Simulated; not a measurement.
Basis sets compared for trans-Ru(SiCl3)2(CO)4 (Si2RuC4Cl6O4). Charge 0, multiplicity 1. Geometry r2SCAN-D4/def2-SVP. The program on 2 threads of AMD EPYC 7R13 on a shared host and a share (18 GiB) of an NVIDIA H100 80GB HBM3; times are rough, and most runs start from earlier orbitals.

```xyz
17

Ru    0.0000   -0.0011   -0.0006
Si   -0.4060    1.1798   -2.1154
Cl   -2.2265    0.7211   -3.0121
Cl   -0.3710    3.2524   -1.9289
Cl    1.0509    0.7227   -3.5337
Si    0.4057   -1.1787    2.1162
Cl    0.3892   -3.2518    1.9341
Cl    2.2188   -0.7025    3.0186
Cl   -1.0601   -0.7306    3.5285
C     0.4527   -1.5976   -1.0192
O     0.7181   -2.5324   -1.6155
C    -0.4533    1.5949    1.0187
O    -0.7187    2.5293    1.6157
C    -1.8558   -0.5825    0.0901
O    -2.9428   -0.9227    0.1435
C     1.8559    0.5800   -0.0925
O     2.9430    0.9197   -0.1473
```

In the def2 sets Ru takes a core potential; there is no spin–orbit coupling. Single mean-field runs in def2-TZVP are fitted with def2-universal-jkfit.

Binding counts from free atoms (Ru quintet, Si triplet, Cl doublet, C triplet, O triplet) in the same basis, without a counterpoise term.

```csv
level,functions,energy (Eh),HOMO (eV),LUMO (eV),binding per atom (eV),wall time
PBE-D4/def2-SVP,287,-3885.6905,-6.50,-3.33,5.13,6 s
PBE0-D4/def2-SVP,287,-3885.8866,-7.59,-2.43,4.86,6 s
```

Q: Estimate the rows for PBE-D4/def2-TZVP (with forces), PBE0-D4/def2-TZVP.

A: 
```csv
level,functions,energy (Eh),HOMO (eV),LUMO (eV),binding per atom (eV),wall time
PBE-D4/def2-TZVP (with forces),584,-3887.4076,-6.66,-3.48,5.08,14 s
PBE0-D4/def2-TZVP,584,-3887.5933,-7.66,-2.50,4.83,13 s
```
